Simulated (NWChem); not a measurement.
Species: C3H5BO2; SMILES CB1OC=CO1

**Question.** Give the equilibrium geometry at PBE0/def2-SVP (NWChem) as a list of bonds and angles, with the point group.

**Answer.** point group C1; any orientation.
Bond lengths (Å): C1–B2 1.558, C1–H7 1.100, C1–H8 1.099, C1–H9 1.103, B2–O3 1.383, B2–O6 1.383, O3–C4 1.366, C4–C5 1.341, C4–H10 1.087, C5–O6 1.367, C5–H11 1.087. Bond angles (°): B2–C1–H7 111.3, B2–C1–H8 111.7, B2–C1–H9 110.1, H7–C1–H8 109.1, H7–C1–H9 106.8, H8–C1–H9 107.6, C1–B2–O3 125.4, C1–B2–O6 125.6, O3–B2–O6 109.0, B2–O3–C4 106.0, O3–C4–C5 109.5, O3–C4–H10 118.7, C5–C4–H10 131.9, C4–C5–O6 109.5, C4–C5–H11 131.9, O6–C5–H11 118.7, B2–O6–C5 106.0.
